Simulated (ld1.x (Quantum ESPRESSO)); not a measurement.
Pseudopotential generation for I (Z = 53): TM, LDA (PZ), scalar-relativistic.

```json
{
  "Element": "I",
  "Generator": "ld1.x (Quantum ESPRESSO) 7.5",
  "Type": "norm-conserving Troullier–Martins (Kleinman–Bylander form)",
  "Functional": "LDA (PZ)",
  "Relativity": "scalar-relativistic",
  "Frozen core": "[Kr]",
  "Valence charge": "17",
  "Reference configuration": "4d10 5s2 5p5",
  "Partial waves": "5p (bound): rc 1.75 bohr; 4d (bound): rc 1.20 bohr; 5s (bound): rc 1.45 bohr",
  "Local potential": "the s channel",
  "Core correction": "Bessel-smoothed model core inside 0.80 bohr"
}
```

All-electron outer shells of the reference configuration (LDA (PZ), scalar-relativistic, ld1.x):

| shell | level (eV) | outermost node (bohr) | outermost maximum (bohr) |
| --- | --- | --- | --- |
| 4s | -180.16 | 0.37 | 0.68 |
| 4p | -127.33 | 0.37 | 0.72 |
| 4d | -50.33 | 0.35 | 0.78 |
| 5s | -17.65 | 0.88 | 1.70 |
| 5p | -7.25 | 0.96 | 2.02 |

Question: Estimate the cutoffs (Ry, on a coarse ladder) from which the occupation-weighted sum of valence levels, in a spherical-Bessel basis at the reference potential, stays within 10 and 1 mRy of its value at 400 Ry.

Answer: 120 Ry and 200 Ry.

Question: What does a ghost test show?

Answer: No extra level below or beside the all-electron valence levels (p, d, s, f tested).

Question: Which valence shell sets the plane-wave cutoff?

Answer: 4d: its level needs 120 Ry to come within 1 mRy, against 80 Ry for 5s.

Its largest configuration-test error is -455 meV (4d9 5s2 5p6). 1 of 9 tests not solved or not reliable.

The run behind this took 2.2 s of wall time on one thread (processor not recorded).
